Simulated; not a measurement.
A set of 12 reactions (atomization), with CCSD(T)/CBS values in kJ/mol:

| reaction | ΔE |
| --- | --- |
| `[SiH3][AlH][Br]` → Al• + Br• + 4 H• + Si• | 1883.0 |
| `CCCCCCCC` → 8 C• + 18 H• | 10368.1 |
| `C[Se][GeH3]` → C• + Ge• + 6 H• + Se• | 2748.4 |
| `[CH3][Cd][Br]` → Br• + C• + Cd (atom) + 3 H• | 1718.7 |
| `C[Se][SnH3]` → C• + 6 H• + Se• + Sn• | 2625.8 |
| `OC1([SiH2]F)BC1` → B• + 2 C• + F• + 6 H• + O• + Si• | 4562.6 |
| `[Li][OH]` → H• + Li• + O• | 894.1 |
| `B[Si](F)(F)[SiH3]` → B• + 2 F• + 5 H• + 2 Si• | 3412.3 |
| `[CH3][SnH2][B](N)F` → B• + C• + F• + 7 H• + N• + Sn• | 4219.2 |
| `C[SiH2]NCF` → 2 C• + F• + 8 H• + N• + Si• | 4707.7 |
| `F[Si](Cl)[GeH3]`• → Cl• + F• + Ge• + 3 H• + Si• | 2058.6 |
| `[SH][InH2]` → 3 H• + In• + S• | 1135.0 |

Calculated with an electronic-structure code (gas phase, PBE0-D4/def2-TZVP geometries, no zero-point term in ΔE). CCSD(T)/CBS adds triple-zeta CCSD(T) − MP2 to the extrapolated MP2 energy (def2 sets, frozen cores). This one scheme is used for every species, atoms too. DFT in def2-TZVPP. B3LYP here is the variant with VWN-RPA as its local correlation; programs differ in this. No spin–orbit coupling; open shells (•) take unrestricted orbitals. Spin–orbit coupling would lower the free atoms: a little for Al, B, C, Cl, F, O, S, Si; clearly for Br, Ge, Se; strongly for In, Sn. def2 core potentials past Kr. For Br, Cd, Ge, In, Li, Se, Sn outer-core shells are correlated without core-valence functions, so the limit isn't a true one: a few kJ/mol of doubt a bond, and 10 to 20 or more in all where bonds break to atoms. Scalar relativity is left out up to krypton. One conformer a species, not always the lowest.

Problem. Give the mean, mean absolute and largest difference (level minus CCSD(T)/CBS, kJ/mol) for: PBE-D4, ωB97X-V, PBE, r2SCAN, PBE0, B3LYP, HF/def2-TZVPP, MP2/def2-TZVPP, SCS-MP2/def2-TZVPP, CCSD/def2-TZVPP, HF/def2-QZVPP, MP2/def2-QZVPP, HF/CBS(def2), CCSD/CBS(def2). (Best estimate.)

Solution. The program gave:
```csv
level,mean,mean absolute,largest
PBE-D4,26.5,42.7,167.5
ωB97X-V,7.6,13.1,-26.7
PBE,7.3,38.6,115.5
r2SCAN,-4.0,13.7,28.6
PBE0,-30.3,35.5,-58.5
B3LYP,-45.7,45.7,-72.1
HF/def2-TZVPP,-872.8,872.8,-2455.2
MP2/def2-TZVPP,-57.6,57.6,-128.6
SCS-MP2/def2-TZVPP,-63.8,63.8,-145.1
CCSD/def2-TZVPP,-127.1,127.1,-315.9
HF/def2-QZVPP,-867.8,867.8,-2448.3
MP2/def2-QZVPP,-7.3,22.9,62.4
HF/CBS(def2),-867.0,867.0,-2447.0
CCSD/CBS(def2),-42.3,42.3,-111.6
```

The largest T1 diagnostic in the set is 0.018, for Al• (customary mark 0.045).

CCSD(T)/CBS is a level of theory with its own doubt, and the functionals carry their triple-zeta basis error, so these figures describe this set and don't rank the functionals.

Wall times of runs on species here (3 to 26 atoms): PBE-D4/def2-TZVPP single point (12 runs), 0.71 to 7 s each on 2 to 6 threads, plus one NVIDIA H100 GPU for one of the runs; CCSD(T)/def2-QZVPP single point (2 runs), 2.8 to 3.2 s each on 2 threads, plus one NVIDIA H100 GPU for one of the runs; MP2/def2-QZVPP single point (10 runs), 6.5 to 60 s each on 2 to 6 threads, plus one NVIDIA H100 GPU for one of the runs; CCSD(T)/def2-TZVPP single point (12 runs), 0.75 s to 14 min each on 2 to 6 threads, plus one NVIDIA H100 GPU for one of the runs. They ran on various AMD EPYC and Arm Neoverse processors (where recorded). Some hosts and some GPUs were shared with other jobs. The program was a development build.
